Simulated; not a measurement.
Species: U. Configuration: [Rn] 5f3 6d1 7s2.

All-electron calculation, scalar-relativistic Kohn-Sham, RPBE, spin-unpolarised, spherical densities, finite nucleus; Fermi nuclear charge, rms radius 5.8571 fm. Program: a radial shooting solver on a logarithmic mesh with Libxc functionals.

Energy parts (eV):
| part | energy |
|---|---|
| total | -760887.81 |
| kinetic | 893581.86 |
| electron-nucleus | -1924895.81 |
| Hartree | 283279.10 |
| exchange-correlation | -12852.96 |

Orbitals (lengths in bohr, moments of r in powers of bohr; <r^-3> diverges for s and p1/2; r(90%) holds 90 % of the orbital's charge):
| orbital | occ. | eigenvalue (eV) | <r^-3> | r(90%) |
|---|---|---|---|---|
| 1s | 2 | -115923.0 | - | 0.0253 |
| 2s | 2 | -21678.03 | - | 0.0896 |
| 2p | 6 | -18023.11 | 47490 | 0.0874 |
| 3s | 2 | -5473.893 | - | 0.217 |
| 3p | 6 | -4458.556 | 11520 | 0.228 |
| 3d | 10 | -3574.523 | 1281 | 0.214 |
| 4s | 2 | -1394.961 | - | 0.458 |
| 4p | 6 | -1063.066 | 3027 | 0.498 |
| 4d | 10 | -727.9798 | 306.7 | 0.529 |
| 4f | 14 | -372.8106 | 68.45 | 0.549 |
| 5s | 2 | -309.7529 | - | 0.942 |
| 5p | 6 | -207.2479 | 713.5 | 1.07 |
| 5d | 10 | -99.0059 | 58.78 | 1.29 |
| 6s | 2 | -47.7411 | - | 2.09 |
| 6p | 6 | -23.2453 | 113.9 | 2.63 |
| 7s | 2 | -4.1637 | - | 6.00 |
| 5f | 3 | -3.3438 | 5.412 | 2.46 |
| 6d | 1 | -2.2867 | 3.600 | 5.26 |
| 7p | 0 | -1.1555 | 6.615 | 9.44 |

The highest occupied level is 6d at -2.287 eV. The electron density at the nucleus is 6.772e+06 e/bohr^3 (large components only). Summed over all electrons, <r^2> = 105.5 bohr^2, which gives a Langevin (diamagnetic) susceptibility term of -83.5 x 10^-6 cm^3/mol. For comparison, the ionisation energy in NIST's Atomic Spectra Database is 6.194 eV (measured). In exact Kohn-Sham theory the highest level is minus the ionisation energy, but local and semilocal functionals leave it too shallow, through self-interaction and a potential that decays too fast; potentials with the right tail come closer.

Beside tabulated values, note that spin-unpolarised runs miss the spin-polarisation part of the exchange energy of open shells, and scalar-relativistic runs lack spin-orbit coupling.

Timing: the calculation behind this took 0.22 s of wall time on one thread (processor not recorded).
